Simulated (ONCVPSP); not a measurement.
# Plane-wave convergence, ONCV potential for Ac (Z = 89)

- Element: Ac
- Generator: ONCVPSP 4.0.1
- Type: optimised norm-conserving Vanderbilt (ONCV)
- Functional: LDA (Perdew-Wang 92)
- Relativity: scalar-relativistic
- Frozen core: [Xe] 4f14 5d10 6s2
- Valence charge: 9
- Reference configuration: 6p6 6d1 7s1.5 7p0.5
- Partial waves: 7s: rc 3.70 bohr, ncon 4, nbas 8, qcut 1.5 1/bohr, 2 projectors, debl 1.4 Ha; 6p+7p: rc 3.20 bohr, ncon 3, nbas 7, qcut 5.2 1/bohr, 2 projectors; 6d: rc 4.00 bohr, ncon 5, nbas 9, qcut 4.3 1/bohr, 2 projectors, debl 2.6 Ha; f scattering state at 0.09 Ha: rc 3.35 bohr, ncon 4, nbas 8, qcut 3.3 1/bohr, 3 projectors, debl 1.7 Ha
- Local potential: polynomial inside 2.25 bohr (lpopt 4, dvloc0 0 Ha)
- Core correction: Teter function, fcfact 3, rcfact 1.65

In the f channel the program set the typed energies aside and used -0.027, 1.673, 3.373 Ha.

Problem. For each optimised wave give the share of its norm inside rc, the residual kinetic energy above qcut (Ha) and the cutoffs (Ha) for errors of 10, 1, 0.1 and 0.01 mHa per electron.

Solution.

```json
{"wave": "7s", "norm inside rc": "0.380", "residual KE": "3.7e-03", "10 mHa": "0.8", "1 mHa": "2.5", "0.1 mHa": "10.5", "0.01 mHa": "12.9"}
{"wave": "s projector 2", "norm inside rc": "0.217", "residual KE": "2.4e-01", "10 mHa": "4.3", "1 mHa": "13.3", "0.1 mHa": "16.2", "0.01 mHa": "18.2"}
{"wave": "6p", "norm inside rc": "0.952", "residual KE": "7.4e-09", "10 mHa": "2.9", "1 mHa": "4.5", "0.1 mHa": "8.3", "0.01 mHa": "10.1"}
{"wave": "7p", "norm inside rc": "0.054", "residual KE": "2.2e-09", "10 mHa": "2.1", "1 mHa": "3.2", "0.1 mHa": "6.7", "0.01 mHa": "9.1"}
{"wave": "6d", "norm inside rc": "0.708", "residual KE": "8.6e-09", "10 mHa": "2.7", "1 mHa": "3.9", "0.1 mHa": "4.9", "0.01 mHa": "5.7"}
{"wave": "d projector 2", "norm inside rc": "0.209", "residual KE": "5.4e-06", "10 mHa": "4.6", "1 mHa": "6.3", "0.1 mHa": "7.5", "0.01 mHa": "9.3"}
{"wave": "f projector 1", "norm inside rc": "0.870", "residual KE": "3.8e-02", "10 mHa": "12.6", "1 mHa": "23.0", "0.1 mHa": "29.5", "0.01 mHa": "57.4"}
{"wave": "f projector 2", "norm inside rc": "0.238", "residual KE": "4.4e-01", "10 mHa": "26.4", "1 mHa": "31.1", "0.1 mHa": "39.2", "0.01 mHa": "58.1"}
{"wave": "f projector 3", "norm inside rc": "0.252", "residual KE": "1.6e+00", "10 mHa": "15.8", "1 mHa": "30.3", "0.1 mHa": "35.8", "0.01 mHa": "38.4"}
```

The occupied waves need 4.5 Ha and 10 Ha for 1 and 0.1 mHa. The cutoffs count occupied waves only; projector 2 of the f channel, the hardest unoccupied one, needs 31 Ha at the loose tolerance. Note: no bound ghost flagged; GHOST(+) flagged for s at 1.67 eV. 1 of 4 tests not solved or not reliable.

Time and hardware: the ONCVPSP run behind this took 7.7 s of wall time on one thread (processor not recorded).
